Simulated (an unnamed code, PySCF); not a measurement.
Energy difference 2 R1 → P1, each structure at its B3LYP-D3(BJ)/def2-TZVP stationary point, reached from a drawn start (curvature not checked).
R1, CS2 (SMILES [S+]#C[S-]) (charge 0, multiplicity 1, Z-matrix in Å and degrees):
```
C
S 1 1.5527
S 1 1.5527 2 180.00
```
P1, C2S4 (SMILES [S+]#C[S-].[S+]#C[S-]) (charge 0, multiplicity 1):
```tsv
atom	x (Å)	y (Å)	z (Å)
S	-1.7460	0.0000	-1.5517
C	-1.7557	0.0000	0.0000
S	-1.7460	0.0000	1.5517
S	1.7460	1.5517	0.0000
C	1.7557	0.0000	0.0000
S	1.7460	-1.5517	0.0000
```

P less R. No zero-point or thermal terms. One arrangement of each flexible species, with no search for the lowest. No counterpoise correction.

Run with the unnamed code (Gaussian basis) for Hartree–Fock, density functionals and correlated methods; PySCF for the D3/D4 terms. Each number belongs to the level named beside it.

Task: One of these levels gives 69.8 meV for the reaction energy. Which one is it?
(A) BLYP-D3(BJ)/def2-TZVPPD
(B) PBE0/def2-TZVPPD
(C) BLYP/def2-TZVPPD
(D) HF/aug-cc-pV(D+d)Z

Result: D, HF/aug-cc-pV(D+d)Z. The others give 97.6 (BLYP/def2-TZVPPD), -125.3 (BLYP-D3(BJ)/def2-TZVPPD), 8.3 (PBE0/def2-TZVPPD)

The unnamed code is a first-principles code.
